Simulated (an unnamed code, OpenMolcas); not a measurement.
**A ladder of methods for C2H8BN (SMILES BN(C)C)**

The species is C2H8BN (12 atoms), meant as a singlet with charge 0. As SMILES, `BN(C)C`. Geometry: relaxed at PBE0-D4/def2-TZVP.

Each level gives the HOMO–LUMO gap (eV). The values are calculated.

| level | kind | program | value (eV) | CPU time |
| --- | --- | --- | --- | --- |
| HF/cc-pVDZ | Hartree–Fock | OpenMolcas | 14.33 | – |
| BLYP/cc-pVDZ | GGA | unnamed code | 5.61 | 6.8 s |
| PBE/cc-pVDZ | GGA | unnamed code | 5.62 | 6.5 s |
| TPSS/cc-pVDZ | meta-GGA | OpenMolcas | 5.90 | – |
| r2SCAN/cc-pVDZ | meta-GGA | OpenMolcas | 6.16 | – |
| PBE0/cc-pVDZ | global hybrid | unnamed code | 7.84 | 6.8 s |
| r2SCAN0/cc-pVDZ | hybrid meta-GGA | unnamed code | 8.19 | 9.8 s |
| wB97M-V/cc-pVDZ | range-separated hybrid | unnamed code | 12.14 | 41 s |

The values span 5.61 to 14.33 eV. Orbital gaps aren't excitation energies; they tend to grow with the share of exact exchange. Times are those of the runs behind each value, whatever else they computed, on shared processors of several kinds: orders of magnitude only.

Hardware for the timed runs behind this: one thread of Intel Xeon Platinum 8259CL (Skylake/Cascade Lake) or Intel Xeon Platinum 8375C (Ice Lake). The hosts were shared, and the unnamed code was a development build.
